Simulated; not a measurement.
C3H9AlO⁺, that is AlH2(OiPr) with one electron fewer. The state is a doublet with charge 1. Geometry r2SCAN-D4/def2-SVP, that of the neutral singlet; atoms count from 1.

```csv
atom,x (Å),y (Å),z (Å)
Al1,-0.836,-2.224,0.024
H2,-0.434,-3.753,-0.001
H3,-2.340,-1.708,0.085
O4,0.468,-1.132,-0.029
C5,0.730,0.254,-0.033
C6,0.242,0.892,1.262
C7,0.117,0.911,-1.264
H8,1.831,0.372,-0.087
H9,-0.856,0.817,1.337
H10,0.515,1.959,1.311
H11,0.687,0.383,2.132
H12,0.474,0.415,-2.181
H13,-0.983,0.836,-1.232
H14,0.385,1.978,-1.324
```

**Question.** Estimate the Mulliken populations from the PBE0/def2-TZVP orbitals of the program.

**Answer.** 
| atom | charge (e) | spin (α − β) |
| --- | --- | --- |
| Al1 | 0.49 | 0.00 |
| H2 | 0.04 | 0.09 |
| H3 | 0.08 | 0.21 |
| O4 | -0.13 | 0.44 |
| C5 | 0.05 | 0.03 |
| C6 | -0.38 | 0.04 |
| C7 | -0.38 | 0.05 |
| H8 | 0.20 | 0.11 |
| H9 | 0.16 | 0.01 |
| H10 | 0.18 | 0.00 |
| H11 | 0.18 | 0.00 |
| H12 | 0.18 | 0.00 |
| H13 | 0.16 | 0.01 |
| H14 | 0.19 | 0.00 |
Mulliken values depend strongly on the basis.

**Question.** Where does the spin sit?

**Answer.** Summed by element: Al 0.00, H 0.44, O 0.44, C 0.12, of 1 unpaired in all. Largest on single atoms: O4 0.44, H3 0.21, H8 0.11.

**Question.** And the Mayer bond orders between heavy atoms (over 0.3)?

**Answer.** Al1–O4 1.10 (1.70 Å); O4–C5 0.95 (1.41 Å); C5–C6 0.99 (1.52 Å); C5–C7 0.99 (1.52 Å).
